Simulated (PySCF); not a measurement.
**Finite-field polarisability of Te (tellurium, neutral)**

[Kr] 4d10 5s2 5p4, high-spin 3P determinant. All numbers are calculated (PySCF 2.14, a scalar-relativistic core potential, in aug-cc-pVTZ-PP with ECP28MDF (6s5p4d2f, 55 functions)). Frozen: 4s2 4p6 4d10. Energy changes in a uniform field (μhartree):

```
axis  F (au)        HF       MP2      CCSD   CCSD(T)
   x  0.0024  -103.080  -104.864  -104.693  -105.118
   x  0.0048  -412.471  -419.623  -418.944  -420.647
   y  0.0022  -102.421  -105.020  -104.558  -105.300
   y  0.0044  -410.004  -420.433  -418.579  -421.556
```

By symmetry the remaining axis equals x.

(1) Derive α along x at CCSD(T) from the two fields.

(2) And the mean polarisability at each level?

Results:

(1) With ΔE = −αF²/2 − γF⁴/24, α = −(16 ΔE(F) − ΔE(2F))/(6F²) = 36.49 bohr³.

(2) The components xx, yy, zz at CCSD(T) are 36.49, 43.50, 36.49, the third axis being equal by symmetry to one of the two computed. Means: HF 37.96, MP2 38.73, CCSD 38.63, CCSD(T) 38.83 bohr³. Reference: 38 ± 4 bohr³ (recommended; Schwerdtfeger and Nagle, table of static dipole polarizabilities (2023 update)).
